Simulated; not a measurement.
## Molecular dynamics of C₃H₁₀BN

Input file:

```yaml
crystal:
  periodic: [false, false, false]
  atoms:
    - { symbol: C, position_ang: [-1.90207, 0.24572, 0.796344] }
    - { symbol: B, position_ang: [-0.399473, 0.156464, 1.034533] }
    - { symbol: C, position_ang: [0.66012, 0.390419, -0.120579] }
    - { symbol: C, position_ang: [1.509916, -0.906061, -0.115369] }
    - { symbol: "N", position_ang: [0.166755, 0.372105, -1.56659] }
    - { symbol: H, position_ang: [-2.396363, 1.193646, 0.992557] }
    - { symbol: H, position_ang: [-2.187877, -0.021156, -0.261496] }
    - { symbol: H, position_ang: [-2.561709, -0.476382, 1.393621] }
    - { symbol: H, position_ang: [0.151269, -0.177581, 2.082067] }
    - { symbol: H, position_ang: [1.389641, 1.244704, -0.068409] }
    - { symbol: H, position_ang: [2.340746, -0.98203, -0.845645] }
    - { symbol: H, position_ang: [0.897702, -1.760357, -0.32688] }
    - { symbol: H, position_ang: [1.92763, -1.141995, 0.940347] }
    - { symbol: H, position_ang: [0.804909, 0.288183, -2.276712] }
    - { symbol: H, position_ang: [-0.490215, 1.126541, -1.756386] }
basis:
  gaussian: { orbitals: "6-31G" }
hamiltonian:
  xc: r2scan
md:
  timestep: 0.25
  n_steps: 266
  ensemble: nve
  temperature: 200.0
  initial_velocities: maxwell_boltzmann
  seed: 627147
scf:
  lower_state_search: "off"
```

Command:

```bash
$ dft run input.yaml --threads 2 --pin off --max-ram 3072MiB --backend cpu --events-out ev --progress --plain --runs-dir out
```

It goes on from the last frame of an earlier run, with new velocities.

Output, in part (one step line in 9, the closing report, with atoms numbered from 0):

```
md step     0: t =     0.00 fs  T =   200.0 K  F+E_penalty+E_count = -5434.34195182 eV  E_kin = 0.336076 eV  conserved = -5434.00587582 eV  (15 SCF iters)
md step     9: t =     2.25 fs  T =   229.7 K  F+E_penalty+E_count = -5434.39263587 eV  E_kin = 0.386001 eV  conserved = -5434.00663508 eV  (19 SCF iters)
md step    18: t =     4.50 fs  T =   241.0 K  F+E_penalty+E_count = -5434.41115637 eV  E_kin = 0.404934 eV  conserved = -5434.00622233 eV  (19 SCF iters)
md step    27: t =     6.75 fs  T =   379.4 K  F+E_penalty+E_count = -5434.64419839 eV  E_kin = 0.637507 eV  conserved = -5434.00669161 eV  (19 SCF iters)
md step    36: t =     9.00 fs  T =   401.2 K  F+E_penalty+E_count = -5434.68081969 eV  E_kin = 0.674250 eV  conserved = -5434.00656962 eV  (19 SCF iters)
md step    45: t =    11.25 fs  T =   307.3 K  F+E_penalty+E_count = -5434.52274287 eV  E_kin = 0.516298 eV  conserved = -5434.00644512 eV  (19 SCF iters)
md step    54: t =    13.50 fs  T =   285.9 K  F+E_penalty+E_count = -5434.48690423 eV  E_kin = 0.480444 eV  conserved = -5434.00646036 eV  (19 SCF iters)
md step    63: t =    15.75 fs  T =   300.1 K  F+E_penalty+E_count = -5434.51049998 eV  E_kin = 0.504310 eV  conserved = -5434.00619026 eV  (20 SCF iters)
md step    72: t =    18.00 fs  T =   429.5 K  F+E_penalty+E_count = -5434.72849676 eV  E_kin = 0.721696 eV  conserved = -5434.00680035 eV  (19 SCF iters)
md step    81: t =    20.25 fs  T =   446.8 K  F+E_penalty+E_count = -5434.75749499 eV  E_kin = 0.750772 eV  conserved = -5434.00672328 eV  (19 SCF iters)
md step    90: t =    22.50 fs  T =   325.8 K  F+E_penalty+E_count = -5434.55367242 eV  E_kin = 0.547422 eV  conserved = -5434.00625071 eV  (20 SCF iters)
md step    99: t =    24.75 fs  T =   285.3 K  F+E_penalty+E_count = -5434.48595465 eV  E_kin = 0.479374 eV  conserved = -5434.00658020 eV  (19 SCF iters)
md step   108: t =    27.00 fs  T =   236.7 K  F+E_penalty+E_count = -5434.40396454 eV  E_kin = 0.397708 eV  conserved = -5434.00625629 eV  (18 SCF iters)
md step   117: t =    29.25 fs  T =   346.7 K  F+E_penalty+E_count = -5434.58934459 eV  E_kin = 0.582611 eV  conserved = -5434.00673401 eV  (18 SCF iters)
md step   126: t =    31.50 fs  T =   372.0 K  F+E_penalty+E_count = -5434.63171346 eV  E_kin = 0.625119 eV  conserved = -5434.00659424 eV  (19 SCF iters)
md step   135: t =    33.75 fs  T =   320.9 K  F+E_penalty+E_count = -5434.54540855 eV  E_kin = 0.539197 eV  conserved = -5434.00621136 eV  (19 SCF iters)
md step   144: t =    36.00 fs  T =   360.2 K  F+E_penalty+E_count = -5434.61232876 eV  E_kin = 0.605222 eV  conserved = -5434.00710636 eV  (19 SCF iters)
md step   153: t =    38.25 fs  T =   218.7 K  F+E_penalty+E_count = -5434.37336068 eV  E_kin = 0.367497 eV  conserved = -5434.00586397 eV  (20 SCF iters)
md step   162: t =    40.50 fs  T =   333.4 K  F+E_penalty+E_count = -5434.56718916 eV  E_kin = 0.560279 eV  conserved = -5434.00690973 eV  (19 SCF iters)
md step   171: t =    42.75 fs  T =   289.2 K  F+E_penalty+E_count = -5434.49214789 eV  E_kin = 0.485914 eV  conserved = -5434.00623374 eV  (20 SCF iters)
md step   180: t =    45.00 fs  T =   348.7 K  F+E_penalty+E_count = -5434.59267504 eV  E_kin = 0.585982 eV  conserved = -5434.00669334 eV  (19 SCF iters)
md step   189: t =    47.25 fs  T =   328.9 K  F+E_penalty+E_count = -5434.55932492 eV  E_kin = 0.552744 eV  conserved = -5434.00658061 eV  (19 SCF iters)
md step   198: t =    49.50 fs  T =   275.3 K  F+E_penalty+E_count = -5434.46884176 eV  E_kin = 0.462546 eV  conserved = -5434.00629530 eV  (20 SCF iters)
md step   207: t =    51.75 fs  T =   313.3 K  F+E_penalty+E_count = -5434.53304716 eV  E_kin = 0.526391 eV  conserved = -5434.00665586 eV  (19 SCF iters)
md step   216: t =    54.00 fs  T =   296.9 K  F+E_penalty+E_count = -5434.50530944 eV  E_kin = 0.498889 eV  conserved = -5434.00642085 eV  (20 SCF iters)
md step   225: t =    56.25 fs  T =   339.4 K  F+E_penalty+E_count = -5434.57675306 eV  E_kin = 0.570270 eV  conserved = -5434.00648305 eV  (20 SCF iters)
md step   234: t =    58.50 fs  T =   331.9 K  F+E_penalty+E_count = -5434.56432232 eV  E_kin = 0.557662 eV  conserved = -5434.00666078 eV  (19 SCF iters)
md step   243: t =    60.75 fs  T =   295.2 K  F+E_penalty+E_count = -5434.50230780 eV  E_kin = 0.496052 eV  conserved = -5434.00625553 eV  (19 SCF iters)
md step   252: t =    63.00 fs  T =   376.1 K  F+E_penalty+E_count = -5434.63884566 eV  E_kin = 0.632032 eV  conserved = -5434.00681408 eV  (19 SCF iters)
md step   261: t =    65.25 fs  T =   307.8 K  F+E_penalty+E_count = -5434.52338814 eV  E_kin = 0.517201 eV  conserved = -5434.00618723 eV  (19 SCF iters)
md step   266: t =    66.50 fs  T =   333.4 K  F+E_penalty+E_count = -5434.56667557 eV  E_kin = 0.560221 eV  conserved = -5434.00645418 eV  (20 SCF iters)
Total energy: -5434.56668320 eV, -199.7166419260 hartree
Atom 0 at    -1.862610     0.123817     0.693420 Å, force    -0.591084    -1.285077     0.647453 eV/Å
Atom 1 at    -0.363986     0.357830     1.015987 Å, force     0.106241    -0.059214     1.167782 eV/Å
Atom 2 at     0.726123     0.355708    -0.116637 Å, force    -1.700485    -0.675946     0.284115 eV/Å
Atom 3 at     1.438022    -1.010989    -0.120442 Å, force     3.283041    -0.135475     0.024900 eV/Å
Atom 4 at     0.119960     0.432053    -1.471821 Å, force     0.191745    -0.419451     1.196415 eV/Å
Atom 5 at    -2.353758     1.106710     0.577360 Å, force    -0.134214    -0.209429    -0.275503 eV/Å
Atom 6 at    -1.942032    -0.520073    -0.210028 Å, force    -0.317622     0.639326     0.125981 eV/Å
Atom 7 at    -2.409042    -0.411791     1.534987 Å, force     0.519625     0.696111    -0.781868 eV/Å
Atom 8 at    -0.069210     0.536476     2.211027 Å, force     0.156793    -0.088943    -0.829337 eV/Å
Atom 9 at     1.388471     1.190530     0.125904 Å, force     0.746902     0.062869    -0.243933 eV/Å
Atom 10 at     1.967610    -1.075363    -1.115425 Å, force    -0.097111     0.146090     0.787492 eV/Å
Atom 11 at     0.846280    -1.906720    -0.147334 Å, force    -1.163525    -0.227328     0.287521 eV/Å
Atom 12 at     2.253161    -1.185817     0.681726 Å, force    -1.227432     0.579361    -0.910888 eV/Å
Atom 13 at     0.808488     0.773216    -2.079167 Å, force     1.035686     0.465476    -1.665363 eV/Å
Atom 14 at    -0.744566     0.910330    -1.584092 Å, force    -0.808561     0.511630     0.185233 eV/Å
Dipole moment:     0.004489     0.258002    -0.097499 e Å
```

All steps were run. The conserved energy stayed within 0.085 meV per atom of its start (net change -0.039 meV per atom), so the integration is sound. The kinetic energy rose, since the run started high on the potential surface and went downhill. A run of 0.067 ps of so small a system gives no equilibrium averages. Limits of this set-up: no polarisation functions.

The same pairs are bonded in the first frame and the last. Pairs count as bonded within 1.25 times the sum of covalent radii (0.12 Å more for H–H).

Last frame:

```xyz
15
Properties=species:S:1:pos:R:3
C -1.863 0.124 0.693
B -0.364 0.358 1.016
C 0.726 0.356 -0.117
C 1.438 -1.011 -0.120
N 0.120 0.432 -1.472
H -2.354 1.107 0.577
H -1.942 -0.520 -0.210
H -2.409 -0.412 1.535
H -0.069 0.536 2.211
H 1.389 1.190 0.126
H 1.968 -1.075 -1.115
H 0.846 -1.907 -0.147
H 2.253 -1.186 0.682
H 0.808 0.773 -2.079
H -0.745 0.910 -1.584
```

Run time: 16 min on 2 threads of Arm Neoverse N1 (shared host), peak memory 0.12 GiB.
